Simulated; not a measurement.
Reactions of CH₆BFOSi, SMILES `CB(F)O[SiH3]`.

Program: an electronic-structure code. Geometries: PBE0-D4/def2-TZVP. ΔE: electronic, gas phase. CCSD(T)/CBS is the MP2 limit (def2-TZVPP, def2-QZVPP) plus CCSD(T) − MP2 in def2-TZVPP, frozen cores. This one scheme is used for every species, atoms too. Functionals use def2-TZVPP. Open shells (•) are unrestricted, without spin–orbit coupling. Spin–orbit coupling would lower the free atoms: a little for F. Elements past krypton have def2 core potentials. For Br, Ge, Mg, Sn outer-core shells are correlated without core-valence functions, so the limit isn't a true one: a few kJ/mol of doubt a bond, and 10 to 20 or more in all where bonds break to atoms. Scalar relativity is left out up to krypton. One conformer a species, not always the lowest.

```csv
reaction,MP2/CBS(def2) (kJ/mol),ωB97X-V (kJ/mol),PBE-D4 (kJ/mol),CCSD(T)/CBS(def2) (kJ/mol)
`CB(F)O[SiH3]` + `C=C[CH2][GeH2][F]` → `C=CCB(C)F` + `[F][GeH2][O][SiH3]`,82,77,81,82
`CB(F)O[SiH3]` + `C[O][Mg][OH]` → `C[O][Mg][O][SiH3]` + `CB(O)F`,-40,-37,-38,-41
`CB(F)O[SiH3]` → `C[B]O[SiH3]`• + F•,754,718,718,724
`CB(F)O[SiH3]` + `BC` → `CBB(C)F` + `O[SiH3]`,177,172,159,174
`CB(F)O[SiH3]` + `[NH2][Al]([F])[Br]` → `CB(N)O[SiH3]` + `[F][Al]([F])[Br]`,-45,-36,-40,-42
`CB(F)O[SiH3]` + `[SiH3][O][Sn][O][SiH3]` → `CB(O[SiH3])O[SiH3]` + `[F][Sn][O][SiH3]`,7,2,1,6
`CB(F)O[SiH3]` + `O[SiH2]C(F)Cl` → `OB(F)O[SiH3]` + `C[SiH2]C(F)Cl`,-25,-27,-31,-26
`CB(F)O[SiH3]` + `NN[SiH3]` → `NN([SiH3])[SiH3]` + `CB(O)F`,28,32,23,29
`CB(F)O[SiH3]` + `N[SiH2][SiH2]F` → `N[SiH2][SiH](F)[SiH3]` + `CB(O)F`,94,84,56,86
`CB(F)O[SiH3]` + `CCB(O)O` → `CCB(O)O[SiH3]` + `CB(O)F`,-4,-3,-4,-3
```

Largest T1 diagnostic: 0.016, for `[F][Sn][O][SiH3]`.

Wall times of runs on species here (4 to 15 atoms): PBE-D4/def2-TZVPP single point (26 runs), 1.1 to 23 s each on 2 to 4 threads, plus one NVIDIA H100 GPU for 3 of the runs; PBE0-D4/def2-TZVP vibrational analysis (19 runs), 22 s to 4.5 min each on 2 to 4 threads, plus one NVIDIA H100 GPU for one of the runs. They ran on various AMD EPYC, Arm Neoverse and Intel Xeon processors (where recorded). Some hosts and some GPUs were shared, and the program was a development build.
